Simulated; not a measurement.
Reactions of CH$_{3}$ClF$_{2}$OSi, SMILES `OC(F)(F)[SiH2]Cl`.

Gas-phase electronic energies from the program, PBE0-D4/def2-TZVP geometries. CBS: MP2 limit from def2 TZ/QZ plus the TZ coupled-cluster correction, frozen cores. This one scheme is used for every species. DFT in def2-TZVPP. For Ge, Mg outer-core shells are correlated without core-valence functions, which leaves a few kJ/mol of doubt a bond. Scalar relativity is left out up to krypton. One conformer a species, not always the lowest.

| reaction | HF/CBS(def2) (kcal/mol) | r2SCAN-D4 (kcal/mol) |
| --- | --- | --- |
| `OC(F)(F)[SiH2]Cl` + `C[SiH](N)Cl` → `C[SiH](Cl)N[SiH2]Cl` + `OC(F)F` | -27.7 | -23.8 |
| `OC(F)(F)[SiH2]Cl` + PH₃ → `P[SiH2]Cl` + `OC(F)F` | -13.7 | -13.1 |
| `OC(F)(F)[SiH2]Cl` + `CC(C)F` → `CC(C)[SiH2]Cl` + `OC(F)(F)F` | -14.2 | -13.9 |
| `OC(F)(F)[SiH2]Cl` + `CNC(C)=O` → `CC(=O)N[SiH2]Cl` + `CC(O)(F)F` | -38.2 | -35.0 |
| `OC(F)(F)[SiH2]Cl` + GeH₄ → `O[C](F)(F)[GeH3]` + `[SiH3]Cl` | 4.9 | 5.0 |
| `OC(F)(F)[SiH2]Cl` + `CCCCC` → `C[SiH2]C(O)(F)F` + `CCCCCl` | 24.9 | 22.9 |
| `OC(F)(F)[SiH2]Cl` + HCl → `OC(F)(F)Cl` + `[SiH3]Cl` | 7.8 | 8.7 |
| `OC(F)(F)[SiH2]Cl` + `F[SiH2]C#[C][GeH3]` → `F[SiH2]C#C[SiH2]Cl` + `O[C](F)(F)[GeH3]` | 1.3 | -0.6 |
| `OC(F)(F)[SiH2]Cl` + `C[CH2][Mg][NH2]` → `N[SiH2]C(O)(F)F` + `C[CH2][Mg][Cl]` | -32.7 | -27.7 |
| `OC(F)(F)[SiH2]Cl` + `[Cl][GeH2][GeH3]` → `Cl[SiH2][GeH2][Cl]` + `O[C](F)(F)[GeH3]` | 10.8 | 9.0 |

**Question.** Give the CCSD(T)/CBS values in the same order. (Estimate.)

**Answer.** The calculation gave: -25.2, -13.1, -13.5, -36.4, 4.4, 23.3, 10.4, 0.2, -27.1, 9.1 kcal/mol.

Largest T1 diagnostic: 0.014, for `CNC(C)=O`.

Wall times of runs on species here (2 to 17 atoms): PBE0-D4/def2-TZVPP single point (27 runs), 0.2 to 8.5 s each on 2 to 4 threads, plus one NVIDIA H100 GPU for 3 of the runs; PBE0-D4/def2-TZVP vibrational analysis (19 runs), 1.5 s to 9 min each on 2 to 4 threads, plus one NVIDIA H100 GPU for one of the runs. They ran on various AMD EPYC, Arm Neoverse and Intel Xeon processors (where recorded). Some hosts and some GPUs were shared, so the times are rough. The program was a development build.
